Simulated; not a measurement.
All-electron atom: Xe I in [Xe]. Calculated with a radial shooting solver on a logarithmic mesh with Libxc functionals: scalar-relativistic Kohn-Sham, PBE, spin-unpolarised, spherical densities, point nucleus.

Radial electron density D(r) = 4 pi r^2 rho(r):

```
   r/bohr * D(r) (the largest magnitude, 90, reaches the edge; | marks zero)
 0.003879 |          *
 0.005173 |                *
   0.0069 |                       *
  0.00913 |                              *
  0.01218 |                                     *
  0.01624 |                                         *
  0.02166 |                                         *
  0.02889 |                                      *
  0.03853 |                                     *
  0.05099 |                                          *
    0.068 |                                                    *
   0.0907 |                                                      *
    0.121 |                                            *
   0.1613 |                                       *
   0.2135 |                                             *
   0.2847 |                                         *
   0.3798 |                      *
   0.5065 |               *
   0.6756 |                 *
   0.8939 |            *
    1.192 |     *
     1.59 |   *
    2.121 |  *
    2.829 |*
    3.743 *
    4.992 *
    6.658 *
```

D(r) has 4 maxima, at r = 0.0186, 0.0824, 0.237, 0.670 bohr, and minima at 0.0361, 0.155, 0.491 bohr, inside which lie 1.97, 11.15, 28.91 electrons.

Cost: the calculation behind this took 0.16 s on one thread (processor not recorded).
